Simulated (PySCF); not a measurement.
A geometry optimisation on RuCp(CO)2(SiH3), `[O+]#[C-]->[Ru+]1234([SiH3])(<-[C-]#[O+])<-[cH]5[cH]->1[cH]->2[cH-]->3[cH]->45`.

Computed with PBE0-D3(BJ)/def2-SVP geometry optimisation, gas phase, def2 core potentials past Kr (PySCF 2.14.0). Start geometry: GFN2-xTB. The input is one job of a driver script: a line of settings, then coordinates in Å.

Input:
```
{"job": {"xc": "PBE0", "basis": "def2-SVP", "d3": "d3bj", "grid": 1, "maxiter": 30, "shake": 0.03, "kind": "geom"}, "charge": 0, "multiplicity": 1}
Ru     0.253650     0.258090    -0.414460
C     -1.062400     0.439610     1.421860
C     -0.062390     1.414010     1.523050
C      1.329120     0.747660     1.533350
C      0.955550    -0.677220     1.388280
C     -0.454730    -0.816090     1.406270
H     -2.069550     0.642940     1.597400
H     -0.097340     2.492450     1.725440
H      2.193710     1.197900     1.789060
H      1.683150    -1.452940     1.608510
H     -0.991260    -1.784010     1.521040
C      1.678980     0.270850    -1.530040
O      2.524650     0.294460    -2.229660
C     -0.649210     1.594480    -1.515500
O     -1.085580     2.382830    -2.177040
Si    -0.831690    -1.363330    -1.678260
H     -2.259920    -1.520160    -1.362550
H     -0.282670    -2.714630    -1.350350
H     -0.834840    -1.413440    -3.171810
```

Output:
```
step   0  E = -805.45441268  max force = 0.161828
step   1  E = -805.49828482  max force = 0.027287
step   2  E = -805.50428988  max force = 0.010717
step   3  E = -805.50699026  max force = 0.009769
step   4  E = -805.50765416  max force = 0.005366
step   5  E = -805.50789226  max force = 0.002513
step   6  E = -805.50795769  max force = 0.001903
step   7  E = -805.50800759  max force = 0.001735
step   8  E = -805.50802572  max force = 0.001015
step   9  E = -805.50802986  max force = 0.000995
step  10  E = -805.50804272  max force = 0.001481
step  11  E = -805.50806289  max force = 0.001535
step  12  E = -805.50808072  max force = 0.001188
step  13  E = -805.50809527  max force = 0.000874
step  14  E = -805.50810671  max force = 0.000985
step  15  E = -805.50811306  max force = 0.000536
step  16  E = -805.50811559  max force = 0.000342
optimisation converged
```

Energies in Eh; «max force» is the largest Cartesian gradient component in Eh/bohr.

Task: Give the first gradient maximum in eV/Å.

Result: With 1 Eh/bohr = 51.422 eV/Å, 8.322 eV/Å.

In short: final energy -805.50812 Eh after 16 steps; dipole 4.12 D.

Task: Give the final coordinates.

Result: 0.119 Å rms from the input after alignment:
```
atom  x, y, z in Å
Ru1    0.1431    0.3677   -0.3842
C2    -0.9488    0.4287    1.5804
C3     0.0425    1.4656    1.5970
C4     1.3167    0.8558    1.4937
C5     1.1253   -0.5635    1.4124
C6    -0.2734   -0.8215    1.4870
H7    -2.0254    0.5687    1.6607
H8    -0.1534    2.5336    1.6767
H9     2.2756    1.3721    1.4808
H10    1.9104   -1.3143    1.3440
H11   -0.7443   -1.8037    1.4800
C12    1.4752    0.3181   -1.6738
O13    2.3169    0.2878   -2.4543
C14   -0.9048    1.4426   -1.4721
O15   -1.5643    2.1198   -2.1244
Si16  -0.8334   -1.4723   -1.5597
H17   -2.2474   -1.7196   -1.1137
H18   -0.0865   -2.7496   -1.2946
H19   -0.8867   -1.3227   -3.0512
```

The run took 11 min on one thread of an Arm Neoverse V2, shared host with 96 logical CPUs at a one-minute load of 79, and the process peaked at 1.4 GiB of memory.
Labels such as C1 count atoms from 1, the log's own numbers from 0.
